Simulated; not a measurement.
Values are calculated unless marked as measured or tabulated.
Cf LXXIX, 20 electrons, occupied as [Ar] 3d2.

Code: a radial shooting solver on a logarithmic mesh with Libxc functionals. Model: scalar-relativistic Kohn-Sham, PBEsol, spin-polarised, spherical densities, finite nucleus; open shells are filled with parallel spins first (spin-orbit coupling, left out, can overturn this in heavy ions); Fermi nuclear charge, rms radius 5.84 fm (estimated from 0.836 A^(1/3) + 0.57 fm).

Energy parts (hartree):
total: -25470.8305
kinetic: 32123.3715
electron-nucleus: -59770.2776
Hartree: 2444.8136
exchange-correlation: -268.7380

Orbitals (lengths in bohr, moments of r in powers of bohr; r(max) is where P^2 peaks; r(90%) holds 90 % of the orbital's charge):
| orbital | occ. | eigenvalue (hartree) | r(max) | <r^2> | r(90%) | <r> |
|---|---|---|---|---|---|---|
| 1s up | 1 | -5226.734 | 0.007214 | 0.0002180 | 0.0231 | 0.01240 |
| 1s down | 1 | -5226.724 | 0.007214 | 0.0002180 | 0.0231 | 0.01240 |
| 2s up | 1 | -1197.482 | 0.04360 | 0.003189 | 0.0809 | 0.05171 |
| 2s down | 1 | -1196.949 | 0.04359 | 0.003187 | 0.0809 | 0.05169 |
| 2p up | 3 | -1018.010 | 0.03792 | 0.002938 | 0.0801 | 0.04896 |
| 2p down | 3 | -1017.536 | 0.03790 | 0.002935 | 0.0801 | 0.04894 |
| 3s up | 1 | -463.1809 | 0.1207 | 0.01883 | 0.188 | 0.1283 |
| 3s down | 1 | -462.4701 | 0.1208 | 0.01885 | 0.188 | 0.1284 |
| 3p up | 3 | -412.3030 | 0.1237 | 0.02006 | 0.196 | 0.1316 |
| 3p down | 3 | -411.6232 | 0.1237 | 0.02010 | 0.196 | 0.1317 |
| 3d up | 2 | -378.5472 | 0.09975 | 0.01611 | 0.180 | 0.1181 |
| 3d down | 0 | -377.6849 | 0.09983 | 0.01615 | 0.180 | 0.1182 |
| 4s up | 0 | -240.3491 | 0.2457 | 0.06752 | 0.346 | 0.2447 |
| 4s down | 0 | -240.0857 | 0.2459 | 0.06763 | 0.346 | 0.2449 |
| 4p up | 0 | -220.2843 | 0.2569 | 0.07351 | 0.362 | 0.2544 |
| 4p down | 0 | -220.0362 | 0.2571 | 0.07364 | 0.363 | 0.2546 |

The highest occupied level is 3d up at -10300.8 eV. The electron density at the nucleus is 1.14e+07 e/bohr^3 (large components only). Spin moment in Bohr magnetons: 2. Summed over all electrons, <r^2> = 0.2148 bohr^2, which gives a Langevin (diamagnetic) susceptibility term of -0.17 x 10^-6 cm^3/mol. For comparison, the ionisation energy in NIST's Atomic Spectra Database is 10550 eV (theoretical). In exact Kohn-Sham theory the highest level is minus the ionisation energy, but local and semilocal functionals leave it too shallow, through self-interaction and a potential that decays too fast; potentials with the right tail come closer.

Run time: the run behind this took 0.13 s of wall time on one thread (processor not recorded).
